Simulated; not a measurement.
Values are calculated unless marked as measured or tabulated.
Correlation energies from several functionals, in hartree. Species: Cd+ [Kr] 4d10 5s1; Rb+ [Kr]; Pd [Kr] 4d10; N5+ [He]. Code: a radial shooting solver on a logarithmic mesh with Libxc functionals. Model: non-relativistic Kohn-Sham, PBE, spin-polarised, spherical densities, point nucleus. Every spin shell is full or empty, so the densities are truly spherical. Functionals are evaluated on that one density, not self-consistently.

\begin{tabular}{lrrrr}
functional & Cd+ & Rb+ & Pd & N5+ \\ \hline
PW92 & -4.5072 & -3.3266 & -4.3417 & -0.18149 \\
VWN5 & -4.5273 & -3.3416 & -4.3608 & -0.18245 \\
Chachiyo & -4.4470 & -3.2791 & -4.2824 & -0.17860 \\
PBE & -2.5097 & -1.7920 & -2.4143 & -0.047192 \\
P86 & -2.8403 & -2.0373 & -2.7351 & -0.064140 \\
PW91 & -2.7116 & -1.9436 & -2.6075 & -0.058319 \\
OP (B88) & -2.3253 & -1.7160 & -2.2471 & -0.073335 \\
revTPSS & -2.5401 & -1.8217 & -2.4470 & -0.050360 \\
r2SCAN & -2.5191 & -1.7986 & -2.4324 & -0.043257 \\
B95 & -3.0501 & -2.1578 & -2.9222 & -0.067017 \\
Tao-Mo & -2.4235 & -1.7137 & -2.3294 & -0.032768 \\
\end{tabular}

Time and hardware: 4 timed runs behind this took 0.05 to 0.18 s of wall time each, on one thread (processor not recorded).
